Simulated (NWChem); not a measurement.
System: GaH₅O; SMILES of its parts O.[GaH3]

NWChem input:

```
start job
memory heap 200 mb stack 900 mb global 1100 mb
geometry units angstroms noautoz
  Ga    -0.026095    -0.492659     0.019269
  H      1.469857    -0.569925    -0.493681
  H     -0.274694    -0.584118     1.580348
  H     -1.196826    -0.850317    -0.967605
  O     -0.117312     1.686126    -0.043594
  H      0.734099     2.041879    -0.327963
  H     -0.266131     2.034692     0.844481
end
basis spherical
  Ga library def2-tzvp
  H library def2-tzvp
  O library def2-tzvp
end
dft
  xc r2scan
  iterations 150
  mulliken
end
task dft energy
```

All runs use the structure optimised with PBE0/def2-SVP.

Predict the main results of this run. (r2SCAN/def2-TZVP.) Quantities: energy (Ha); highest occupied level (eV); orbital gap (eV); dipole (D).


```json
{
  "energy (Ha)": "-2003.05",
  "highest occupied level (eV)": "-6.80",
  "orbital gap (eV)": "5.89",
  "dipole (D)": "4.00"
}
```
